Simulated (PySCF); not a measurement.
Al2F2H4, neutral, multiplicity 1.

```xyz
8

Al     0.0000     0.0000    -1.4180
Al     0.0000     0.0000     1.4180
F      0.0000    -1.1824     0.0000
H      1.4179     0.0000    -2.1047
H     -1.4179     0.0000    -2.1047
F      0.0000     1.1824     0.0000
H      1.4179     0.0000     2.1047
H     -1.4179     0.0000     2.1047
```
Charge 0, spin multiplicity 1.

Coordinates come from a r2SCAN-D4/def2-SVP optimisation. The isomer is the one that the SMILES or the coordinates give; other isomers of the formula were not compared.

All values below come from B3LYP/pcSseg-1 (PySCF). Non-relativistic, no solvent.

Computed absolute GIAO shielding of each atom: isotropic value and principal components (ppm):
```json
[
 {"atom": "Al1", "σ(iso)": "414.6", "σ11": "331.7", "σ22": "367.1", "σ33": "545.1", "span": "213.4"},
 {"atom": "Al2", "σ(iso)": "414.6", "σ11": "331.7", "σ22": "367.1", "σ33": "545.1", "span": "213.4"},
 {"atom": "F3", "σ(iso)": "356.0", "σ11": "282.4", "σ22": "360.1", "σ33": "425.6", "span": "143.3"},
 {"atom": "H4", "σ(iso)": "27.0", "σ11": "24.2", "σ22": "24.6", "σ33": "32.4", "span": "8.2"},
 {"atom": "H5", "σ(iso)": "27.0", "σ11": "24.2", "σ22": "24.6", "σ33": "32.4", "span": "8.2"},
 {"atom": "F6", "σ(iso)": "356.0", "σ11": "282.4", "σ22": "360.1", "σ33": "425.6", "span": "143.3"},
 {"atom": "H7", "σ(iso)": "27.0", "σ11": "24.2", "σ22": "24.6", "σ33": "32.4", "span": "8.2"},
 {"atom": "H8", "σ(iso)": "27.0", "σ11": "24.2", "σ22": "24.6", "σ33": "32.4", "span": "8.2"}
]
```
